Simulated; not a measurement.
Program: an electronic-structure code. Geometries: PBE0-D4/def2-TZVP. ΔE: electronic, gas phase. CBS: MP2 limit from def2 TZ/QZ plus the TZ coupled-cluster correction, frozen cores. This one scheme is used for every species. DFT in def2-TZVPP. B3LYP here is the variant with VWN-RPA as its local correlation; programs differ in this. Elements past krypton have def2 core potentials. For I, In outer-core shells are correlated without core-valence functions, which leaves a few kJ/mol of doubt a bond.

`C#[C][In]([CH3])[I]` + CH₄ → `[CH3][In]([CH3])[I]` + acetylene  (formal exchange of groups at the In–C bond)

Q: Is it downhill or uphill in electronic energy at CCSD(T)/CBS, and by how much? (Best estimate.)

A: Computed: Uphill: ΔE = +47.3 kJ/mol.

Q: What do these levels give: B3LYP-D4, r2SCANh-D4, CAM-B3LYP-D4, PBE-QIDH, BLYP, CCSD(T)/def2-SVP? (Estimate.)

A: the program gave: B3LYP-D4 46.7, r2SCANh-D4 48.0, CAM-B3LYP-D4 47.4, PBE-QIDH 50.3, BLYP 44.5, CCSD(T)/def2-SVP 56.8 kJ/mol.

Largest T1 diagnostic among the species: 0.013.

In def2-TZVPP, CCSD(T) changes the Hartree–Fock value by −7.0 kJ/mol (the triples alone add +0.7 kJ/mol) and MP2 changes it by −6.6 kJ/mol. At CCSD(T), def2-SVP lies +9.5 kJ/mol from the extrapolated value and def2-TZVPP +4.2 kJ/mol.

Wall times of runs on species here (4 to 10 atoms): PBE0-D4/def2-TZVPP single point (4 runs), 0.25 to 3.8 s each; CCSD(T)/def2-TZVPP single point (4 runs), 0.55 s to 6.4 min each. They ran on 2 to 4 threads of AMD EPYC 7B13 or Arm Neoverse V2 (where recorded). Some hosts were shared with other jobs. The program was a development build.
